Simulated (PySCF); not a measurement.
HIn, singlet, geometry from GFN2-xTB (such geometries of metal compounds can be far from the true shape) (core potentials on In); R2SCAN/def2-SV(P) run with PySCF.

A correct input:

Here is a job for PySCF.
```python
from pyscf import gto, scf, dft

mol = gto.M(
    atom='''
In   -0.00000000   -0.00000000   -0.03940380
H     0.00000000    0.00000000    1.93078643
''',
    basis='def2-sv(p)',
    ecp={'In': 'def2-sv(p)'},
    verbose=3,
)

mf = dft.RKS(mol)
mf.xc = 'r2scan'
mf.kernel()
```

It converges to -190.77086 Eh.

Edit:
```diff
     atom='''
-In   -0.00000000   -0.00000000   -0.03940380
+In    0.00000000    0.00000000    1.63525790
```

Task: What happens when this is run?

Result: Atom 1 was placed far too close to atom 2. The run ends without an error, but with the wrong result: -173.61220 Eh against -190.77086 Eh for the correct input (17.16 Eh). Signs: nuclear repulsion 37.60 Eh in place of 5.64 Eh.

Edit:
```diff
     atom='''
-In   -0.00000000   -0.00000000   -0.03940380
-H     0.00000000    0.00000000    1.93078643
+In   -0.00000000   -0.00000000   -0.07446239
+H     0.00000000    0.00000000    3.64865756
 ''',
```

Task: Predict the outcome of the edited job.

Result: Coordinates in bohr were typed where the program reads ångström. The run ends without an error, but with the wrong result: -190.67926 Eh against -190.77086 Eh for the correct input (57.48 kcal/mol). Signs: nuclear repulsion 2.98 Eh in place of 5.64 Eh.

Edit:
```diff
 mf.xc = 'r2scan'
+mf.max_cycle = 2
 mf.kernel()
```

Task: Predict the outcome of the edited job.

Result: max_cycle is too small for the SCF. The run doesn't converge: `SCF not converged.`.

Edit:
```diff
     basis='def2-sv(p)',
-    ecp={'In': 'def2-sv(p)'},
 )
```

Task: What happens when this is run?

Result: The core potential that belongs to the basis was left out. The run doesn't converge: `SCF not converged.`.
